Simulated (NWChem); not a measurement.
System: AlH$_{4}$SCl; SMILES of its parts S.[AlH2][Cl]

```xyz
7

Al    -1.0797    -0.2893     0.0000
H     -1.7927    -0.0481     1.4095
H     -1.7927    -0.0481    -1.4095
Cl     0.5614    -1.6888     0.0000
S      0.3551     1.8578     0.0000
H      1.1978     1.4213     0.9802
H      1.1978     1.4213    -0.9802
```
Atoms are numbered in this order, from 1.

Results from NWChem. All runs use the structure optimised with PBE-D3(BJ)/def2-SVP. Ions are spin-unrestricted doublets at the neutral geometry; other ion states weren't tried.

Task: Predict the results for PBE0/def2-SVP. Quantities: vertical ionisation energy, ΔSCF (eV); −ε(HOMO) (eV).

Result: 
```json
{
  "vertical ionisation energy, ΔSCF (eV)": "10.04",
  "−ε(HOMO) (eV)": "7.82"
}
```
